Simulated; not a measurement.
Species: Hf. Configuration: [Xe] 4f14 5d2 6s2.

Method: scalar-relativistic Kohn-Sham, LDA (Slater exchange, Perdew-Zunger correlation), spin-polarised, spherical densities, finite nucleus; open shells are filled with parallel spins first (spin-orbit coupling, left out, can overturn this in heavy ions); Fermi nuclear charge, rms radius 5.347 fm; computed with a radial shooting solver on a logarithmic mesh with Libxc functionals.

Energy parts (eV):
part                       energy
total                  -409998.69
kinetic                 448964.69
electron-nucleus      -1011556.53
Hartree                 160717.76
exchange-correlation     -8124.60

Orbitals (lengths in bohr, moments of r in powers of bohr; <r^-3> diverges for s and p1/2):
| orbital | occ. | eigenvalue (eV) | <r^-3> |
|---|---|---|---|
| 1s up | 1 | -65209.10 | - |
| 1s down | 1 | -65209.10 | - |
| 2s up | 1 | -11153.79 | - |
| 2s down | 1 | -11153.74 | - |
| 2p up | 3 | -9800.310 | 17760 |
| 2p down | 3 | -9800.268 | 17760 |
| 3s up | 1 | -2540.788 | - |
| 3s down | 1 | -2540.775 | - |
| 3p up | 3 | -2136.260 | 3918 |
| 3p down | 3 | -2136.245 | 3918 |
| 3d up | 5 | -1655.785 | 509.8 |
| 3d down | 5 | -1655.755 | 509.8 |
| 4s up | 1 | -511.0882 | - |
| 4s down | 1 | -511.0517 | - |
| 4p up | 3 | -378.2516 | 901.6 |
| 4p down | 3 | -378.2143 | 901.6 |
| 4d up | 5 | -206.3656 | 99.42 |
| 4d down | 5 | -206.3156 | 99.44 |
| 4f up | 7 | -16.9797 | 15.54 |
| 4f down | 7 | -16.8292 | 15.61 |
| 5s up | 1 | -67.2754 | - |
| 5s down | 1 | -66.7402 | - |
| 5p up | 3 | -35.9444 | 118.8 |
| 5p down | 3 | -35.2143 | 120.4 |
| 5d up | 2 | -3.2119 | 4.323 |
| 5d down | 0 | -2.3272 | 4.153 |
| 6s up | 1 | -5.5357 | - |
| 6s down | 1 | -4.8521 | - |

The highest occupied level is 5d up at -3.212 eV. Summed over all electrons, <r^2> = 71.96 bohr^2, which gives a Langevin (diamagnetic) susceptibility term of -57 x 10^-6 cm^3/mol. Spin moment in Bohr magnetons: 2. For comparison, the ionisation energy in NIST's Atomic Spectra Database is 6.825 eV (measured). In exact Kohn-Sham theory the highest level is minus the ionisation energy, but local and semilocal functionals leave it too shallow, through self-interaction and a potential that decays too fast; potentials with the right tail come closer. The spin density at the nucleus is 0.351 e/bohr^3 (1s -0.029, 2s -0.244, 3s 0.064, 4s 0.145, 5s -5.147, 6s 5.562). The electron density at the nucleus is 1.277e+06 e/bohr^3 (large components only).

Timing: the run behind this needed 0.29 s of wall time on one thread (processor not recorded).
